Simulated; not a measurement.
**Nudged elastic band run: C2H8BFOSi**

The input (input.yaml):

```yaml
crystal:
  periodic: [false, false, false]
  atoms:
    - { symbol: B, position_ang: [1.171711, -2.169941, -0.47689] }
    - { symbol: Si, position_ang: [0.625013, -0.628783, 0.713883] }
    - { symbol: C, position_ang: [-0.751771, 0.413696, -0.175183] }
    - { symbol: O, position_ang: [-0.401721, 0.56813, -1.56816] }
    - { symbol: C, position_ang: [-0.840322, 1.833283, 0.388636] }
    - { symbol: F, position_ang: [-0.896541, 1.76879, 1.794218] }
    - { symbol: H, position_ang: [0.811346, -2.274018, -1.639052] }
    - { symbol: H, position_ang: [1.911258, -3.044418, -0.067598] }
    - { symbol: H, position_ang: [0.248013, -1.103381, 2.100352] }
    - { symbol: H, position_ang: [1.853136, 0.255353, 0.830112] }
    - { symbol: H, position_ang: [-1.743271, -0.087822, -0.054653] }
    - { symbol: H, position_ang: [-0.316617, -0.334813, -1.933374] }
    - { symbol: H, position_ang: [0.063196, 2.406636, 0.087014] }
    - { symbol: H, position_ang: [-1.746229, 2.368188, 0.029494] }
basis:
  gaussian: { orbitals: cc-pVDZ }
hamiltonian:
  xc: revpbe
  dispersion: d4
neb:
  order_check: false
  images: 7
  f_tol: 0.05
  max_iterations: 60
  final_atoms:
    - { symbol: B, position_ang: [0.9044224, -2.46574125, -0.19316339] }
    - { symbol: Si, position_ang: [1.31406777, -0.65400171, 0.60531504] }
    - { symbol: C, position_ang: [-0.14372298, 0.50771352, 0.18564389] }
    - { symbol: O, position_ang: [-0.3929212, 0.74295986, -1.17959458] }
    - { symbol: C, position_ang: [-1.01286579, 1.00776864, 1.09078397] }
    - { symbol: F, position_ang: [-2.3690131, 2.53280482, -1.33714285] }
    - { symbol: H, position_ang: [0.50299861, -2.51120422, -1.34107881] }
    - { symbol: H, position_ang: [1.02346159, -3.512791, 0.4107898] }
    - { symbol: H, position_ang: [1.56558906, -0.58951212, 2.08959093] }
    - { symbol: H, position_ang: [2.53119985, -0.10525035, -0.12767646] }
    - { symbol: H, position_ang: [-1.64878642, 1.91697221, -1.42394605] }
    - { symbol: H, position_ang: [0.44590616, 0.67156804, -1.67534423] }
    - { symbol: H, position_ang: [-1.8497112, 1.6456603, 0.7670439] }
    - { symbol: H, position_ang: [-0.88342376, 0.78395326, 2.15757783] }
  initial_path:
    images:
      - { positions_ang: [[1.171711, -2.169941, -0.47689], [0.625013, -0.628783, 0.713883], [-0.751771, 0.413696, -0.175183], [-0.401721, 0.56813, -1.56816], [-0.840322, 1.833283, 0.388636], [-0.896541, 1.76879, 1.794218], [0.811346, -2.274018, -1.639052], [1.911258, -3.044418, -0.067598], [0.248013, -1.103381, 2.100352], [1.853136, 0.255353, 0.830112], [-1.743271, -0.087822, -0.054653], [-0.316617, -0.334813, -1.933374], [0.063196, 2.406636, 0.087014], [-1.746229, 2.368188, 0.029494]] }
      - { positions_ang: [[1.16681456, -2.21072194, -0.4304643], [0.67635279, -0.61733993, 0.6791421], [-0.73496547, 0.38642652, -0.17654547], [-0.38197525, 0.57879461, -1.55757841], [-0.86296192, 1.77452695, 0.43196068], [-0.99434596, 1.66593711, 1.81798884], [0.70819214, -2.36287998, -1.51990023], [1.94013798, -3.0266988, -0.04443474], [0.33772055, -1.02546221, 2.08781489], [1.89949554, 0.25480489, 0.72955345], [-1.66341724, 0.17077737, -0.28835585], [-0.36996726, -0.30908094, -1.95275347], [0.02506103, 2.37748116, 0.20328689], [-1.7589405, 2.31433521, 0.04908464]] }
      - { positions_ang: [[1.16191813, -2.25150289, -0.38403861], [0.72769258, -0.60589686, 0.64440121], [-0.71815994, 0.35915704, -0.17790795], [-0.3622295, 0.58945922, -1.54699682], [-0.88560183, 1.7157709, 0.47528536], [-1.09215092, 1.56308421, 1.84175967], [0.60503828, -2.45174196, -1.40074847], [1.96901796, -3.0089796, -0.02127148], [0.4274281, -0.94754342, 2.07527778], [1.94585508, 0.25425678, 0.62899489], [-1.58356348, 0.42937673, -0.5220587], [-0.42331751, -0.28334888, -1.97213295], [-0.01307394, 2.34832631, 0.31955978], [-1.77165199, 2.26048242, 0.06867528]] }
      - { positions_ang: [[1.15702169, -2.29228383, -0.33761291], [0.77903237, -0.59445378, 0.60966031], [-0.70135442, 0.33188756, -0.17927042], [-0.34248375, 0.60012382, -1.53641523], [-0.90824175, 1.65701484, 0.51861004], [-1.18995588, 1.46023132, 1.86553051], [0.50188443, -2.54060393, -1.2815967], [1.99789794, -2.99126041, 0.00189178], [0.51713565, -0.86962463, 2.06274067], [1.99221461, 0.25370867, 0.52843634], [-1.50370973, 0.6879761, -0.75576155], [-0.47666777, -0.25761682, -1.99151242], [-0.05120892, 2.31917147, 0.43583267], [-1.78436349, 2.20662963, 0.08826592]] }
      - { positions_ang: [[1.15212526, -2.33306478, -0.29118721], [0.83037216, -0.58301071, 0.57491941], [-0.68454889, 0.30461808, -0.18063289], [-0.32273801, 0.61078843, -1.52583364], [-0.93088167, 1.59825879, 0.56193472], [-1.28776083, 1.35737843, 1.88930135], [0.39873057, -2.62946591, -1.16244494], [2.02677792, -2.97354121, 0.02505504], [0.6068432, -0.79170585, 2.05020356], [2.03857415, 0.25316056, 0.42787778], [-1.42385597, 0.94657546, -0.9894644], [-0.53001802, -0.23188476, -2.01089189], [-0.08934389, 2.29001662, 0.55210556], [-1.79707498, 2.15277684, 0.10785656]] }
      - { positions_ang: [[1.09019954, -2.36623389, -0.26668126], [0.95129606, -0.60075846, 0.58251832], [-0.54934241, 0.35539194, -0.0890637], [-0.3402838, 0.64383129, -1.43927388], [-0.9513777, 1.45063625, 0.69414703], [-1.5580739, 1.65123502, 1.0826903], [0.42479758, -2.59990049, -1.2071034], [1.77594884, -3.10835366, 0.12148873], [0.84652967, -0.74115742, 2.0600504], [2.16173057, 0.16355783, 0.28898922], [-1.48008858, 1.18917465, -1.09808481], [-0.28603698, -0.00602156, -1.92700498], [-0.52943572, 2.12892754, 0.60584015], [-1.56866218, 1.81057095, 0.62028688]] }
      - { positions_ang: [[1.02827383, -2.39940301, -0.2421753], [1.07221996, -0.61850621, 0.59011723], [-0.41413593, 0.4061658, 0.0025055], [-0.3578296, 0.67687415, -1.35271411], [-0.97187373, 1.30301371, 0.82635934], [-1.82838697, 1.94509162, 0.27607925], [0.45086459, -2.57033506, -1.25176187], [1.52511976, -3.2431661, 0.21792242], [1.08621613, -0.69060898, 2.06989725], [2.284887, 0.0739551, 0.15010066], [-1.53632119, 1.43177383, -1.20670523], [-0.04205593, 0.21984164, -1.84311806], [-0.96952754, 1.96783846, 0.65957473], [-1.34024937, 1.46836505, 1.13271719]] }
      - { positions_ang: [[0.96634811, -2.43257213, -0.21766935], [1.19314387, -0.63625396, 0.59771614], [-0.27892946, 0.45693966, 0.09407469], [-0.3753754, 0.70991701, -1.26615435], [-0.99236976, 1.15539118, 0.95857166], [-2.09870003, 2.23894822, -0.5305318], [0.4769316, -2.54076964, -1.29642034], [1.27429067, -3.37797855, 0.31435611], [1.3259026, -0.64006055, 2.07974409], [2.40804342, -0.01564762, 0.0112121], [-1.59255381, 1.67437302, -1.31532564], [0.20192511, 0.44570484, -1.75923115], [-1.40961937, 1.80674938, 0.71330932], [-1.11183657, 1.12615915, 1.64514751]] }
      - { positions_ang: [[0.9044224, -2.46574125, -0.19316339], [1.31406777, -0.65400171, 0.60531504], [-0.14372298, 0.50771352, 0.18564389], [-0.3929212, 0.74295986, -1.17959458], [-1.01286579, 1.00776864, 1.09078397], [-2.3690131, 2.53280482, -1.33714285], [0.50299861, -2.51120422, -1.34107881], [1.02346159, -3.512791, 0.4107898], [1.56558906, -0.58951212, 2.08959093], [2.53119985, -0.10525035, -0.12767646], [-1.64878642, 1.91697221, -1.42394605], [0.44590616, 0.67156804, -1.67534423], [-1.8497112, 1.6456603, 0.7670439], [-0.88342376, 0.78395326, 2.15757783]] }
```

Run as:

```bash
$ dft run input.yaml --threads 2 --pin off --max-ram 3072MiB --backend cpu --events-out ev --progress --plain --runs-dir out
```

Output, in part (warnings, iteration lines):

```
NEB end point (image 0): max|allowed force component| = 3.999e-3 eV/Å (the criterion of neb.relax_end_points is 1.000e-2)
NEB end point (image 8): max|allowed force component| = 1.834e-2 eV/Å (the criterion of neb.relax_end_points is 1.000e-2)
NEB iter   1: max|band force component| = 2.419e2 eV/Å  barrier→ = 88.5510 eV  barrier← = 88.4509 eV  Δτ_max = 0.2000 Å  (474 SCF iters)
NEB iter   2: max|band force component| = 1.075e2 eV/Å  barrier→ = 52.4434 eV  barrier← = 52.3434 eV  Δτ_max = 0.2000 Å  (312 SCF iters)
NEB iter   3: max|band force component| = 6.785e1 eV/Å  barrier→ = 29.1288 eV  barrier← = 29.0287 eV  Δτ_max = 0.2000 Å  (269 SCF iters)
NEB iter   4: max|band force component| = 4.288e1 eV/Å  barrier→ = 20.4359 eV  barrier← = 20.3358 eV  Δτ_max = 0.1996 Å  (241 SCF iters)
NEB iter   5: max|band force component| = 2.744e1 eV/Å  barrier→ = 14.2140 eV  barrier← = 14.1139 eV  Δτ_max = 0.2000 Å  (250 SCF iters)
NEB iter   6: max|band force component| = 1.995e1 eV/Å  barrier→ = 11.1730 eV  barrier← = 11.0729 eV  Δτ_max = 0.2000 Å  (234 SCF iters)
NEB iter   7: max|band force component| = 1.579e1 eV/Å  barrier→ = 11.0599 eV  barrier← = 10.9598 eV  Δτ_max = 0.2000 Å  (238 SCF iters)
NEB iter   8: max|band force component| = 1.153e1 eV/Å  barrier→ = 8.5430 eV  barrier← = 8.4429 eV  Δτ_max = 0.2000 Å  (228 SCF iters)
NEB iter   9: max|band force component| = 1.041e1 eV/Å  barrier→ = 6.7377 eV  barrier← = 6.6377 eV  Δτ_max = 0.2000 Å  (231 SCF iters)
NEB iter  10: max|band force component| = 7.104e0 eV/Å  barrier→ = 5.6558 eV  barrier← = 5.5558 eV  Δτ_max = 0.2000 Å  (241 SCF iters)
NEB iter  11: max|band force component| = 5.992e0 eV/Å  barrier→ = 5.8280 eV  barrier← = 5.7279 eV  Δτ_max = 0.2000 Å  (244 SCF iters)
NEB iter  12: max|band force component| = 2.108e0 eV/Å  barrier→ = 4.9470 eV  barrier← = 4.8470 eV  Δτ_max = 0.2000 Å  (239 SCF iters)
NEB iter  13: max|band force component| = 1.322e1 eV/Å  barrier→ = 5.3612 eV  barrier← = 5.2612 eV  Δτ_max = 0.1013 Å  (246 SCF iters)
NEB iter  14: max|band force component| = 7.787e0 eV/Å  barrier→ = 4.4539 eV  barrier← = 4.3539 eV  Δτ_max = 0.2000 Å  (221 SCF iters)
NEB iter  15: max|band force component| = 3.619e0 eV/Å  barrier→ = 4.8622 eV  barrier← = 4.7621 eV  Δτ_max = 0.2000 Å  (245 SCF iters)
NEB iter  16: max|band force component| = 5.529e0 eV/Å  barrier→ = 4.0994 eV  barrier← = 3.9994 eV  Δτ_max = 0.1029 Å  (233 SCF iters)
NEB iter  17: max|band force component| = 3.482e0 eV/Å  barrier→ = 3.6292 eV  barrier← = 3.5291 eV  Δτ_max = 0.1008 Å  (236 SCF iters)
NEB iter  18: max|band force component| = 3.045e0 eV/Å  barrier→ = 3.1917 eV  barrier← = 3.0916 eV  Δτ_max = 0.1010 Å  (216 SCF iters)
NEB iter  19: max|band force component| = 2.672e0 eV/Å  barrier→ = 2.9618 eV  barrier← = 2.8617 eV  Δτ_max = 0.1010 Å  (221 SCF iters)
NEB iter  20: max|band force component| = 1.691e0 eV/Å  barrier→ = 2.9881 eV  barrier← = 2.8880 eV  Δτ_max = 0.1985 Å  (217 SCF iters)
NEB iter  21: max|band force component| = 1.264e0 eV/Å  barrier→ = 3.4363 eV  barrier← = 3.3363 eV  Δτ_max = 0.2000 Å  (240 SCF iters)
NEB iter  22: max|band force component| = 1.048e0 eV/Å  barrier→ = 3.8932 eV  barrier← = 3.7931 eV  Δτ_max = 0.2000 Å  (239 SCF iters)
NEB iter  23: max|band force component| = 3.263e0 eV/Å  barrier→ = 3.9182 eV  barrier← = 3.8181 eV  Δτ_max = 0.1010 Å  (231 SCF iters)
NEB iter  24: max|band force component| = 1.251e0 eV/Å  barrier→ = 3.8659 eV  barrier← = 3.7658 eV  Δτ_max = 0.2000 Å  (218 SCF iters)
NEB iter  25: max|band force component| = 1.626e0 eV/Å  barrier→ = 4.8493 eV  barrier← = 4.7492 eV  Δτ_max = 0.1021 Å  (231 SCF iters)
NEB iter  26: max|band force component| = 1.642e0 eV/Å  barrier→ = 5.0657 eV  barrier← = 4.9657 eV  Δτ_max = 0.1007 Å  (225 SCF iters)
NEB iter  27: max|band force component| = 1.714e0 eV/Å  barrier→ = 4.7919 eV  barrier← = 4.6919 eV  Δτ_max = 0.1008 Å  (224 SCF iters)
NEB iter  28: max|band force component| = 2.001e0 eV/Å  barrier→ = 4.4233 eV  barrier← = 4.3232 eV  Δτ_max = 0.1032 Å  (222 SCF iters)
NEB iter  29: max|band force component| = 1.712e0 eV/Å  barrier→ = 4.0106 eV  barrier← = 3.9106 eV  Δτ_max = 0.1022 Å  (223 SCF iters)
NEB iter  30: max|band force component| = 2.875e0 eV/Å  barrier→ = 4.0899 eV  barrier← = 3.9899 eV  Δτ_max = 0.0505 Å  (215 SCF iters)
NEB iter  31: max|band force component| = 2.149e0 eV/Å  barrier→ = 4.0304 eV  barrier← = 3.9303 eV  Δτ_max = 0.0502 Å  (219 SCF iters)
NEB iter  32: max|band force component| = 1.521e0 eV/Å  barrier→ = 3.9343 eV  barrier← = 3.8342 eV  Δτ_max = 0.1006 Å  (218 SCF iters)
NEB iter  33: max|band force component| = 1.383e0 eV/Å  barrier→ = 3.8476 eV  barrier← = 3.7476 eV  Δτ_max = 0.2000 Å  (215 SCF iters)
NEB iter  34: max|band force component| = 8.544e-1 eV/Å  barrier→ = 3.7621 eV  barrier← = 3.6620 eV  Δτ_max = 0.2000 Å  (231 SCF iters)
NEB iter  35: max|band force component| = 9.388e-1 eV/Å  barrier→ = 3.6436 eV  barrier← = 3.5436 eV  Δτ_max = 0.2000 Å  (227 SCF iters)
NEB iter  36: max|band force component| = 8.108e-1 eV/Å  barrier→ = 3.5144 eV  barrier← = 3.4143 eV  Δτ_max = 0.2000 Å  (230 SCF iters)
NEB iter  37: max|band force component| = 9.312e-1 eV/Å  barrier→ = 3.4069 eV  barrier← = 3.3068 eV  Δτ_max = 0.1008 Å  (225 SCF iters)
NEB iter  38: max|band force component| = 9.304e-1 eV/Å  barrier→ = 3.3807 eV  barrier← = 3.2806 eV  Δτ_max = 0.1023 Å  (214 SCF iters)
NEB iter  39: max|band force component| = 9.352e-1 eV/Å  barrier→ = 3.3743 eV  barrier← = 3.2743 eV  Δτ_max = 0.1035 Å  (213 SCF iters)
NEB iter  40: max|band force component| = 8.164e-1 eV/Å  barrier→ = 3.3641 eV  barrier← = 3.2640 eV  Δτ_max = 0.1015 Å  (211 SCF iters)
NEB iter  41: max|band force component| = 9.131e-1 eV/Å  barrier→ = 3.3411 eV  barrier← = 3.2410 eV  Δτ_max = 0.1011 Å  (211 SCF iters)
NEB iter  42: max|band force component| = 1.357e0 eV/Å  barrier→ = 3.3044 eV  barrier← = 3.2043 eV  Δτ_max = 0.1010 Å  (213 SCF iters)
NEB iter  43: max|band force component| = 1.557e0 eV/Å  barrier→ = 3.2570 eV  barrier← = 3.1569 eV  Δτ_max = 0.1005 Å  (212 SCF iters)
NEB iter  44: max|band force component| = 1.878e0 eV/Å  barrier→ = 3.2211 eV  barrier← = 3.1211 eV  Δτ_max = 0.1013 Å  (210 SCF iters)
NEB iter  45: max|band force component| = 1.971e0 eV/Å  barrier→ = 3.1826 eV  barrier← = 3.0825 eV  Δτ_max = 0.1019 Å  (211 SCF iters)
NEB iter  46: max|band force component| = 1.744e0 eV/Å  barrier→ = 3.1097 eV  barrier← = 3.0097 eV  Δτ_max = 0.2000 Å  (211 SCF iters)
NEB iter  47: max|band force component| = 4.207e0 eV/Å  barrier→ = 2.9287 eV  barrier← = 2.8286 eV  Δτ_max = 0.1009 Å  (232 SCF iters)
NEB iter  48: max|band force component| = 1.428e0 eV/Å  barrier→ = 2.7260 eV  barrier← = 2.6259 eV  Δτ_max = 0.2000 Å  (215 SCF iters)
NEB iter  49: max|band force component| = 1.677e0 eV/Å  barrier→ = 2.2968 eV  barrier← = 2.1968 eV  Δτ_max = 0.1017 Å  (234 SCF iters)
NEB iter  50: max|band force component| = 1.164e0 eV/Å  barrier→ = 2.0294 eV  barrier← = 1.9294 eV  Δτ_max = 0.1012 Å  (217 SCF iters)
NEB iter  51: max|band force component| = 9.595e-1 eV/Å  barrier→ = 1.9118 eV  barrier← = 1.8117 eV  Δτ_max = 0.1011 Å  (213 SCF iters)
NEB iter  52: max|band force component| = 7.330e-1 eV/Å  barrier→ = 1.6977 eV  barrier← = 1.5976 eV  Δτ_max = 0.1007 Å  (216 SCF iters)
NEB iter  53: max|band force component| = 7.744e-1 eV/Å  barrier→ = 1.7286 eV  barrier← = 1.6286 eV  Δτ_max = 0.1004 Å  (214 SCF iters)
NEB iter  54: max|band force component| = 7.323e-1 eV/Å  barrier→ = 1.4379 eV  barrier← = 1.3378 eV  Δτ_max = 0.2000 Å  (214 SCF iters)
NEB iter  55: max|band force component| = 1.062e0 eV/Å  barrier→ = 1.2939 eV  barrier← = 1.1939 eV  Δτ_max = 0.1019 Å  (233 SCF iters)
NEB iter  56: max|band force component| = 8.043e-1 eV/Å  barrier→ = 1.3140 eV  barrier← = 1.2139 eV  Δτ_max = 0.1021 Å  (216 SCF iters)
NEB iter  57: max|band force component| = 5.842e-1 eV/Å  barrier→ = 1.3526 eV  barrier← = 1.2525 eV  Δτ_max = 0.1016 Å  (214 SCF iters)
NEB iter  58: max|band force component| = 7.106e-1 eV/Å  barrier→ = 1.4052 eV  barrier← = 1.3051 eV  Δτ_max = 0.1026 Å  (213 SCF iters)
NEB iter  59: max|band force component| = 8.958e-1 eV/Å  barrier→ = 1.4889 eV  barrier← = 1.3888 eV  Δτ_max = 0.1016 Å  (214 SCF iters)
NEB iter  60: max|band force component| = 9.977e-1 eV/Å  barrier→ = 1.6193 eV  barrier← = 1.5193 eV  Δτ_max = 0.0506 Å  (217 SCF iters)
Error: NEB band did not converge after 60 iterations: max|band force component| = 9.98e-1 eV/Å (threshold 5.0e-2); raise `neb.max_iterations` in a new run, which can start from the last band evaluated (`neb.initial_path`, with `crystal.atoms` and `neb.final_atoms` set to its first and last images), …
```

It did not converge within its limit. The band didn't meet its force threshold, so its energies are provisional: the largest band force was still 1.00 eV/Å, and over the last iterations the top moved between 1.41 and 1.62 eV. Neighbouring images lie up to 4.9 Å apart, so the band is torn or far too coarse. The orbitals stay closed-shell, which can raise the energy where a bond breaks towards radicals; this wasn't checked here.

Final band (atoms are numbered from 1 in the order of the input):

```csv
image,path coordinate (Å),energy (eV),C3–H11 (Å),C5–F6 (Å),F6–H11 (Å)
0,0.00,0.00,1.12,1.41,2.75
1,4.72,0.76,1.11,1.40,2.88
2,9.44,0.27,3.02,1.43,2.40
3,14.15,0.42,3.50,1.37,5.26
4,18.84,1.23,2.79,3.00,1.89
5,23.52,1.62,2.91,2.86,1.87
6,28.46,0.21,2.35,3.79,0.95
7,33.40,0.09,2.60,3.17,0.95
8,38.34,0.10,2.62,3.17,0.95
```

Time of the run: 7.6 min on 2 threads of AMD EPYC 9R45 96-Core Processor (Zen 5) (shared host), peak memory 0.21 GiB.
